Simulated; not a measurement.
Reactions of `C[CH2][Al]([Cl])[Cl]`.

Gas-phase electronic energies from the program, PBE0-D4/def2-TZVP geometries. CCSD(T)/CBS is the MP2 limit (def2-TZVPP, def2-QZVPP) plus CCSD(T) − MP2 in def2-TZVPP, frozen cores. This one scheme is used for every species. Functionals use def2-TZVPP. Triplets are unrestricted, without spin–orbit coupling. Each species was taken in one conformer, which may not be the lowest.

```tsv
reaction	CCSD(T)/CBS(def2) (eV)
`C[CH2][Al]([Cl])[Cl]` + H₂ → `[CH3][Al]([Cl])[Cl]` + CH₄	-0.87
`C[CH2][Al]([Cl])[Cl]` + `O[Si](O)(O)O` → `CO[Si](O)(O)O` + `[CH3][Al]([Cl])[Cl]`	0.51
`C[CH2][Al]([Cl])[Cl]` + H₂S → `[SH][Al]([Cl])[Cl]` + `CC`	?
`C[CH2][Al]([Cl])[Cl]` → `[CH3][Al]([Cl])[Cl]` + `[CH2]` (triplet)	4.34
```

Fill in the missing values. (Best estimate.)

Computed: `C[CH2][Al]([Cl])[Cl]` + H₂S → `[SH][Al]([Cl])[Cl]` + `CC`: -1.21 eV.

Largest T1 diagnostic: 0.011, for `[CH2]` (triplet).

Wall times of runs on species here: PBE0-D4/def2-TZVP vibrational analysis (10 runs), 0.15 s to 4.1 min each. They ran on 2 to 4 threads of various AMD EPYC, Arm Neoverse and Intel Xeon processors (where recorded). Some shared hosts; development build.
